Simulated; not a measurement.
Tuning the range parameter of LC-ωPBE so that −HOMO meets the ionisation energy; basis def2-SVP. System: (4-methoxyphenyl)phenyliodonium mesylate (C14H15IO4S). The state is a singlet with charge 0. Geometry: PBE-D4/def2-SVP. The ionised state is a doublet.

Geometry of the singlet:

Cartesian coordinates in Å:
```
C -3.246 2.185 -1.250
O -2.012 2.809 -1.629
C -0.956 2.630 -0.817
C -1.050 2.012 0.447
C 0.108 1.728 1.175
C 1.339 2.100 0.628
I 3.044 1.174 1.488
C 2.875 -0.660 0.323
C 3.962 -1.038 -0.473
C 3.777 -2.157 -1.303
C 2.535 -2.816 -1.338
C 1.474 -2.385 -0.529
C 1.638 -1.294 0.347
C 1.471 2.776 -0.599
C 0.304 3.064 -1.307
H -3.700 2.699 -0.376
H -3.097 1.116 -0.989
H -3.915 2.284 -2.124
H -1.997 1.607 0.846
H 0.000 1.120 2.088
H 4.916 -0.491 -0.470
H 4.607 -2.492 -1.944
H 2.394 -3.672 -2.016
H 0.474 -2.843 -0.560
H 0.785 -1.009 1.003
H 2.453 3.050 -1.010
H 0.348 3.573 -2.281
C -2.718 -2.656 1.894
S -1.935 -1.141 1.273
O -3.003 -0.086 1.389
O -0.756 -0.920 2.212
O -1.509 -1.433 -0.138
H -3.589 -2.879 1.250
H -1.980 -3.478 1.852
H -3.040 -2.476 2.936
```

In the def2 sets I takes a core potential; there is no spin–orbit coupling. The restricted singlet is unstable towards broken spin symmetry in Hartree–Fock (as tested in another run); at LC-ωPBE (ω = 0.10 bohr⁻¹)/def2-SVP, LC-ωPBE (ω = 0.15 bohr⁻¹)/def2-SVP, LC-ωPBE (ω = 0.20 bohr⁻¹)/def2-SVP, LC-ωPBE (ω = 0.30 bohr⁻¹)/def2-SVP this wasn't settled. In the singlet geometry the species has come apart into loosely held pieces. In the doublet geometry the species has come apart into loosely held pieces.

```
ω (1/bohr)  HOMO (eV)  LUMO (eV)  vertical IE (eV)  HOMO + IE (eV)
       0.1      -5.75      -2.01              7.20            1.45
      0.15      -6.37      -1.55              7.38            1.01
       0.2      -6.93      -1.20              7.60            0.67
       0.3      -7.87      -0.76              7.98            0.11
```

Task: Where does the tuning condition hold?

Result: Not within the range that was run.

Run times: 8 timed runs behind this (inputs of 35 atoms) needed 7.5 to 24 s of wall time each (median 13 s), on one NVIDIA H100 GPU, with 2 threads of AMD EPYC 7R13. Launch command: `dft run in.yaml --threads 2 --pin off --events-out ev --progress --plain --max-ram 32768MiB --backend cuda --devices 0, --max-vram 18GiB`. The hosts and some GPUs were shared with other jobs. The program was a development build.
